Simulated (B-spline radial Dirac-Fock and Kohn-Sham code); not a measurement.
## Cf¹⁰⁺: eigenvalues, ΔSCF and the reference

System: the Cf¹⁰⁺ ion in the configuration 1s2 2s2 2p6 3s2 3p6 3d10 4s2 4p6 4d10 4f14 5s2 5p6 5d10 5f6 6s2 6p2.

The density-functional columns are spherical, spin-unpolarised Dirac-Kohn-Sham results without Breit or QED terms: −ε is minus the orbital energy of the initial state and ΔSCF the difference of two total energies. The reference in the last column comes from ΔSCF Dirac-Fock with Breit, self-energy and vacuum polarisation, finite nucleus, configuration average. All numbers are from a radial finite-basis atomic code, in eV; a selection of levels is shown. The Kohn-Sham columns are given as differences from the reference. For the 1s level of heavy atoms much of the gap between ΔSCF and the reference is the Breit and QED part, -921.6 eV here; for other levels the error of the functional can be larger.

```
     level  LDA −ε − DF  LDA ΔSCF − DF  Dirac-Fock
    K (1s)        +62.7         +925.2    135110.2
   L1 (2s)       -189.8          -18.4     26194.3
L2 (2p1/2)       -103.1         +122.8     25282.4
L3 (2p3/2)       -161.4           +6.9     20080.3
   M1 (3s)       -128.5          -73.6      6943.4
M2 (3p1/2)       -100.5          -40.7      6529.1
M3 (3p3/2)       -104.2          -53.8      5300.9
M4 (3d3/2)        -78.5          -18.2      4660.9
M5 (3d5/2)        -82.3          -25.0      4424.1
   N1 (4s)        -79.0          -52.5      1994.5
N2 (4p1/2)        -67.0          -40.3      1803.4
N3 (4p3/2)        -65.4          -41.4      1470.0
N4 (4d3/2)        -50.0          -25.5      1169.3
N5 (4d5/2)        -49.7          -25.9      1109.4
N6 (4f5/2)        -27.8           -2.8       711.4
N7 (4f7/2)        -28.3           -3.6       695.6
   O1 (5s)        -32.9          -17.7       591.6
O2 (5p1/2)        -26.3          -11.5       511.5
O3 (5p3/2)        -27.7          -14.1       427.0
O4 (5d3/2)        -16.1           -3.2       306.2
O5 (5d5/2)        -16.3           -3.6       293.3
 O6,7 (5f)         -8.0           +2.9       160.9
   P1 (6s)         -5.8           +3.4       204.6
 P2,3 (6p)         -5.7           +2.5       165.5
```

Values without a named source are computed, but for edge energies of neutral atoms, which are taken from tables.
